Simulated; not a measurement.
A made-up structure of CH6B2O, closed shell:

B1  (1.143, 0.357, -1.287)
B2  (0.166, 0.157, -0.356)
C3  (0.417, -0.767, 0.899)
O4  (-1.312, 0.932, -0.580)
H5  (-2.044, 0.516, -1.061)
H6  (-1.503, 1.803, -0.198)
H7  (-0.357, -1.536, 0.992)
H8  (1.390, -1.271, 0.883)
H9  (0.363, -0.177, 1.820)
H10  (2.113, -0.213, -1.051)
(Å)

It is relaxed with PBE-D4/def2-SVP and then PBE0-D4/def2-TZVP. Atoms count as bonded within 1.22 times the sum of their covalent radii (H–H: 0.88 Å). The end point is not checked to be a true minimum.

(1) Does its bonding change? (A judgement: the text doesn't fix the answer.)

Answers

(1) The calculation gives: No: no bond forms or breaks.

Where it ends: The first stage lowers the energy by 2.28 eV in 12 steps. It ends as CH₆B₂O ([BH][B]([CH3])[OH2]):
```
10
angstrom
B 1.2180 0.3001 -1.2941
B 0.2417 -0.0034 -0.1567
C 0.1941 -0.8384 1.1666
O -1.2166 0.7774 -0.3659
H -1.5857 0.4846 -1.2074
H -1.0319 1.7219 -0.4300
H -0.5852 -1.6099 1.1578
H 1.1472 -1.3546 1.3127
H 0.0295 -0.2197 2.0570
H 1.9662 0.5410 -2.1779
```

Labels in which every atom is bracketed show which atoms are joined, not bond orders.

For scale, one of the runs: PBE0-D4/def2-TZVP relaxation, 160 basis functions, launched by `dft run in.yaml --threads 2 --pin off --events-out ev --progress --plain --max-ram 4352MiB`. The run took about 15 s on 2 CPU threads of an INTEL XEON PLATINUM 8581C (shared host).

Hardware for the timed run behind this: 2 threads of Intel Xeon Platinum 8581C. The machine was shared, and the program was a development build.
